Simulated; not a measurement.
Reactions of `[SiH3][CH]1[NH][GeH2]1`.

Program: an electronic-structure code. Geometries: PBE0-D4/def2-TZVP. ΔE: electronic, gas phase. CBS: MP2 limit from def2 TZ/QZ plus the TZ coupled-cluster correction, frozen cores. This one scheme is used for every species. For Ga, Ge outer-core shells are correlated without core-valence functions, which leaves a few kJ/mol of doubt a bond. Scalar relativity is left out up to krypton. Each species was taken in one conformer, which may not be the lowest.

(1) Order these by ΔE at CCSD(T)/CBS, lowest first. (Estimate.)
A. `[SiH3][CH]1[NH][GeH2]1` + `NC(O)(O)F` → `OC(O)(F)N[SiH3]` + `[CH2]1[NH][GeH2]1`
B. `[SiH3][CH]1[NH][GeH2]1` + `B[CH](O)[GeH3]` → `B[CH]([SiH3])[GeH3]` + `O[CH]1[NH][GeH2]1`
C. `[SiH3][CH]1[NH][GeH2]1` + `[CH3][AlH][SH]` → `[CH3][AlH][S][SiH3]` + `[CH2]1[NH][GeH2]1`
D. `[SiH3][CH]1[NH][GeH2]1` + H₂S → `S[CH]1[NH][GeH2]1` + SiH₄
E. `[SiH3][CH]1[NH][GeH2]1` + `O[SiH2][GaH][OH]` → `O[SiH2][GaH][SiH3]` + `O[CH]1[NH][GeH2]1`
F. `[SiH3][CH]1[NH][GeH2]1` + `CSBO` → `CSBO[SiH3]` + `[CH2]1[NH][GeH2]1`
G. `[SiH3][CH]1[NH][GeH2]1` + `O[Si]1(O)CO1` → `O[Si]1(O[SiH3])CO1` + `[CH2]1[NH][GeH2]1`

Largest T1 diagnostic: 0.014, for `O[SiH2][GaH][OH]`.

Answers

(1) G (-96.3 kJ/mol), F (-82.4 kJ/mol), C (-55.1 kJ/mol), A (-35.0 kJ/mol), B (-24.7 kJ/mol), D (+51.1 kJ/mol), E (+162.0 kJ/mol).

Wall-clock times of runs on species here: PBE0-D4/def2-TZVP vibrational analysis (11 runs), 2.9 s to 3 min each. They ran on 2 to 4 threads of various AMD EPYC and Arm Neoverse processors (where recorded), plus one NVIDIA H100 GPU for one of the runs. Some shared hosts and GPUs; development build.
